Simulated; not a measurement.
`CC[SiH2][TeH]` + `[CH3][In]([NH2])[Br]` → `[CH3][In]([NH2])[TeH]` + `CC[SiH2]Br`  (redistribution)

Calculated with an electronic-structure code (gas phase, PBE0-D4/def2-TZVP geometries, no zero-point term in ΔE). CBS: MP2 limit from def2 TZ/QZ plus the TZ coupled-cluster correction, frozen cores. Functionals use def2-TZVPP. B3LYP here is the variant with VWN-RPA as its local correlation; programs differ in this. def2 core potentials past Kr. For Br, In, Te outer-core shells are correlated without core-valence functions, which leaves a few kJ/mol of doubt a bond. Scalar relativity is left out up to krypton. One conformer a species, not always the lowest.

`CC[SiH2][TeH]`:

Cartesian coordinates in Å:
```
C 0.214 1.590 0.105
C -0.683 0.455 -0.374
Si -0.384 -1.181 0.491
Te 1.955 -2.019 0.205
H 1.269 1.351 -0.051
H -0.001 2.519 -0.429
H 0.076 1.783 1.172
H -1.740 0.704 -0.222
H -0.561 0.294 -1.451
H -0.522 -1.034 1.965
H -1.345 -2.208 0.010
H 1.722 -2.254 -1.420
```

`[CH3][In]([NH2])[Br]`:

```xyz
9

C    -0.763    0.283   -1.553
In    0.240    0.327    0.324
N     0.499   -1.063    1.745
Br    1.144    2.505    1.131
H    -1.564    1.021   -1.539
H    -0.055    0.549   -2.338
H    -1.176   -0.705   -1.751
H     0.500   -2.044    1.510
H     1.173   -0.872    2.471
```

`[CH3][In]([NH2])[TeH]`:

Z-matrix (Å, degrees):
```
C
In 1 2.142
H 1 1.090 2 109.5
H 1 1.090 2 110.4 3 120.5
H 1 1.091 2 109.5 3 -119.1
N 2 2.017 1 122.4 3 -120.9
Te 2 2.702 1 124.3 3 54.2
H 6 1.008 2 120.6 1 -165.6
H 6 1.008 2 120.2 1 -22.0
H 7 1.658 2 90.2 1 1.9
```

`CC[SiH2]Br`:

Cartesian coordinates in Å:
```
C 0.697 0.952 0.883
C -0.470 0.041 0.508
Si -0.200 -0.814 -1.127
Br -1.941 -2.121 -1.605
H 0.522 1.444 1.843
H 0.851 1.737 0.138
H 1.633 0.393 0.969
H -0.627 -0.726 1.272
H -1.404 0.609 0.446
H -0.067 0.166 -2.234
H 1.005 -1.680 -1.092
```

```tsv
level	ΔE (kJ/mol)	difference from CCSD(T)/CBS
PBE-D4	-11.8	5.4
r2SCAN-D4	-14.2	3.0
PBE0-D4	-12.6	4.6
ωB97X-V	-12.9	4.3
ωB97M-V	-15.3	1.9
B2PLYP	-17.1	0.1
r2SCAN	-14.7	2.5
B3LYP	-16.6	0.6
MP2/def2-TZVPP	-19.1	-1.9
SCS-MP2/def2-TZVPP	-18.0	-0.8
CCSD/def2-TZVPP	-16.2	1.0
CCSD(T)/def2-TZVPP	-15.9	1.3
HF/def2-QZVPP	-15.8	1.4
MP2/def2-QZVPP	-19.9	-2.7
SCS-MP2/def2-QZVPP	-18.8	-1.6
HF/CBS(def2)	-15.8	1.4
CCSD(T)/CBS	-17.2	0
```

Largest T1 diagnostic among the species: 0.013.

The D4 term adds +3.4 kJ/mol with B3LYP and +1.9 kJ/mol with PBE0; it sums over pairs of atoms, weighted by their polarisabilities, and B3LYP, whose exchange is more repulsive, gets the larger term.

CCSD(T)/CBS has its own doubt, a few kJ/mol and more with outer-core shells, so smaller differences from it don't rank the levels.

Wall-clock times of runs on species here (9 to 12 atoms): PBE-D4/def2-TZVPP single point (4 runs), 1.4 to 7.5 s each on 2 to 4 threads; r2SCAN-D4/def2-TZVPP single point (4 runs), 2.5 to 10 s each on 2 to 4 threads; B97M-V/def2-TZVPP single point (3 runs), 4.3 to 16 s each on 2 to 4 threads; wB97M-V/def2-TZVPP single point (4 runs), 6 to 23 s each on 2 to 4 threads; PBE0-D4/def2-TZVP relaxation (4 runs), 17 to 85 s each on 2 to 4 threads, plus one NVIDIA H100 GPU for one of the runs; PBE0-D4/def2-TZVP vibrational analysis (3 runs), 83 s to 2.3 min each on 2 to 4 threads, plus one NVIDIA H100 GPU for one of the runs. They ran on various AMD EPYC and Intel Xeon processors. The hosts and some GPUs were shared, and the program was a development build.
